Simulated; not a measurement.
```yaml
crystal:
  periodic: [false, false, false]
  atoms:
    - {symbol: Pd, position_ang: [0.000720, 0.000129, -0.036596]}
    - {symbol: Br, position_ang: [2.117780, 0.003181, 1.422251]}
    - {symbol: P, position_ang: [0.002217, 2.368200, -0.135112]}
    - {symbol: C, position_ang: [-0.043191, 3.075619, 1.558825]}
    - {symbol: C, position_ang: [1.482407, 3.155320, -0.898836]}
    - {symbol: C, position_ang: [-1.436102, 3.154671, -0.976183]}
    - {symbol: H, position_ang: [-0.044455, 4.184459, 1.536985]}
    - {symbol: H, position_ang: [0.841306, 2.701181, 2.111801]}
    - {symbol: H, position_ang: [-0.954402, 2.698138, 2.064037]}
    - {symbol: H, position_ang: [2.380314, 2.753121, -0.387785]}
    - {symbol: H, position_ang: [1.537899, 2.883290, -1.971731]}
    - {symbol: H, position_ang: [1.456421, 4.260069, -0.798143]}
    - {symbol: H, position_ang: [-1.434596, 2.881936, -2.050320]}
    - {symbol: H, position_ang: [-2.360078, 2.753212, -0.513637]}
    - {symbol: H, position_ang: [-1.416228, 4.259555, -0.875635]}
    - {symbol: Br, position_ang: [-2.174293, -0.005439, 1.334300]}
    - {symbol: P, position_ang: [0.003392, -2.367803, -0.137846]}
    - {symbol: C, position_ang: [-1.443804, -3.154117, -0.963144]}
    - {symbol: C, position_ang: [1.475231, -3.153363, -0.919658]}
    - {symbol: C, position_ang: [-0.021346, -3.077621, 1.555521]}
    - {symbol: H, position_ang: [-1.421917, -4.258995, -0.862868]}
    - {symbol: H, position_ang: [-1.454878, -2.880735, -2.037068]}
    - {symbol: H, position_ang: [-2.362119, -2.752637, -0.489147]}
    - {symbol: H, position_ang: [1.518172, -2.879364, -1.992617]}
    - {symbol: H, position_ang: [2.379276, -2.752510, -0.418781]}
    - {symbol: H, position_ang: [1.451200, -4.258370, -0.821322]}
    - {symbol: H, position_ang: [0.868116, -2.700743, 2.098519]}
    - {symbol: H, position_ang: [-0.928007, -2.703944, 2.071883]}
    - {symbol: H, position_ang: [-0.019046, -4.186422, 1.532286]}
basis:
  gaussian: {orbitals: def2-TZVP, initial_orbitals: start.molden}
magnetization: {spin_polarized: true, initial_magnetization: 2}
hamiltonian: {xc: pbe0, dispersion: d4}
scf: {omitted_lower_state_checks: [starts]}
output: {orbitals: {seedname: orbitals}}
```

The file start.molden holds the orbitals of an earlier run on this structure, at another level or in another basis.

```sh
$ dft run in.yaml --threads 6 --pin off --events-out ev --progress --plain --max-ram 7833MiB
```

Q: Does this run fit into the memory that it is given?

A: No. It has 504 basis functions, and the program plans for 10 GiB where 8 GiB are given.

Timing: the PBE0-D4/def2-TZVP single point behind this (29 atoms in its input) lasted 16 s of wall time on 6 threads of Intel Xeon at 2.5 GHz. The host was shared, so the time is rough. The program was a development build.
